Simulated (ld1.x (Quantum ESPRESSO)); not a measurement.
**Building the TM potential for Fe (PBEsol, scalar-relativistic).**

ld1.x (Quantum ESPRESSO) 7.5 was run on this input:

```
&input
   title='Fe', zed=26., rel=1, dft='PBESOL', iswitch=3,
   config='[Ar] 3d6 4s1.75 4p0.25',
   nld=3, rlderiv=1.35, eminld=-9.0, emaxld=5.0, deld=0.04
 /
 &inputp
   pseudotype=2, tm=.true., lloc=2,
   nlcc=.true., new_core_ps=.true., rcore=0.50,
   file_pseudopw='Fe.UPF', file_wfcaegen='ae.wfc', file_wfcncgen='nc.wfc', file_beta='beta', file_chi='chi'
 /
3
3S  1  0   2.00   0.00  1.25  1.25  0.0
3P  2  1   6.00   0.00  1.15  1.15  0.0
3D  3  2   6.00   0.00  0.85  0.85  0.0
 &test
   configts(1)='3s2 3p6 3d6 4s1.75 4p0.25'
 /
```

Command:

```bash
ld1.x < Fe.in > Fe.out
```

Resulting log (shortened: banner, matrices, multipoles, cross overlaps and the repeated all-electron block are left out):

```
[... start of the log left out ...]
     Warning: convergence not achieved
     Computing logarithmic derivative in   1.34739
     Computing the partial wave expansion
     R is outside the sphere for l=    0 j= 0.00
     R is outside the sphere for l=    1 j= 0.00
       no projector for channel:   2

     ---------------------- Testing the pseudopotential ----------------------

     Fe
     scalar relativistic calculation

     atomic number is 26.00   valence charge is 16.00
     dft =PBESOL   lsd =0 sic =0 latt =0  beta=0.20 tr2=1.0E-14
     mesh =1191 r(mesh) = 101.18024 xmin = -7.00 dx = 0.01250

     n l     nl             e AE (Ry)        e PS (Ry)    De AE-PS (Ry)
     1 0     3S   1( 2.00)       -6.92566       -4.13366       -2.79199  !
     2 1     3P   1( 6.00)       -4.43841       -1.74999       -2.68842  !
     3 2     3D   1( 6.00)       -0.58633       -0.00000       -0.58633  !
     2 0     4S   1( 1.75)       -0.41186       -0.00000       -0.41186  !
     3 1     4P   1( 0.25)       -0.11245       -0.00000       -0.11245  !

     eps = 3.2E-01  iter =201

     Etot =   -2542.452288 Ry,   -1271.226144 Ha,  -34591.825614 eV
     Etotps =  -261.202428 Ry,    -130.601214 Ha,   -3553.840082 eV

     Ekin =     143.228551 Ry,      71.614276 Ha,    1948.723714 eV
     Encl =    -637.418850 Ry,    -318.709425 Ha,   -8672.525269 eV
     Ehrt =     233.871716 Ry,     116.935858 Ha,    3181.986793 eV
     Ecxc =     -47.495817 Ry,     -23.747909 Ha,    -646.213514 eV
     (Ecc =     -16.286409 Ry,      -8.143204 Ha,    -221.587881 eV)
     Epseu=      46.611973 Ry,      23.305986 Ha,     634.188194 eV

     ---------------------- End of pseudopotential test ----------------------
```

The run took about 4 s on one core of a shared server CPU.
